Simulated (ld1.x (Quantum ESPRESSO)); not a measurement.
# Transferability test, RRKJ potential for nobelium

- Element: nobelium (No)
- Generator: ld1.x (Quantum ESPRESSO) 7.5
- Type: norm-conserving RRKJ (Kleinman–Bylander form)
- Functional: BLYP
- Relativity: scalar-relativistic
- Frozen core: [Xe] 4f14 5d10
- Valence charge: 24
- Reference configuration: 5f14 6s2 6p6 7s2 7p0
- Partial waves: 6s (bound): rc 2.05 bohr; 6p (bound): rc 2.65 bohr; 5f (bound): rc 1.00 bohr; 6d channel at -0.05 Ry: rc 2.00 bohr
- Local potential: the d channel
- Core correction: a·sin(br)/r model core, default radius (core density twice the valence density)
- rho0: 0.005

Occupied shells without a wave of their own: 7s. They enter only through the test configuration that unscreens the potential, and ld1.x also counts them in the model core charge.

Energies are relative to the spin-unpolarised reference configuration 5f14 6s2 6p6 7s2 7p0; without spin polarisation the order of configurations can differ from experiment. The frozen-core shift is the all-electron ΔE with the core orbitals held at their reference shape minus the fully relaxed ΔE.

ld1.x takes every shell without a wave as core, so the model core holds the 7s electrons as well and exchange and correlation see them twice. This cancels in the reference configuration, but the file is broken for other ones, and its errors say nothing about a proper core correction.

| valence configuration | charge | ΔE all-electron (eV) | error AE − PS (meV) | frozen-core shift (meV) |
| --- | --- | --- | --- | --- |
| 5f14 6s2 6p6 7s1 7p0 | +1 | 6.896 | -476 | +6.3 |
| 5f14 6s2 6p6 7s0 7p0 | +2 | 19.997 | -1388 | +17 |
| 5f13 6s2 6p6 7s0 7p0 | +3 | 48.520 | -2137 | -31 |
| 5f13 6s2 6p6 7s2 7p0 | +1 | 12.016 | +123 | -51 |
| 5f14 6s2 6p6 7s1 7p1 | 0 | 3.607 | -328 | +3.5 |
| 5f14 6s1 6p6 7s2 7p0 | +1 | 69.832 | -57 | +102 |
| 5f12 6s2 6p6 7s0 7p0 | +4 | 93.547 | -2978 | +3.4 |

A variational frozen-core shift is positive and of second order in the change. This column holds negative values, so the frozen-core run of ld1.x carries numerical noise or an error of first order here, and the column gives no more than the rough size of the effect.

The potential misses its own reference levels by up to 0.3 eV.

The calculation behind this took 5.7 s (wall time) on one thread (processor not recorded).
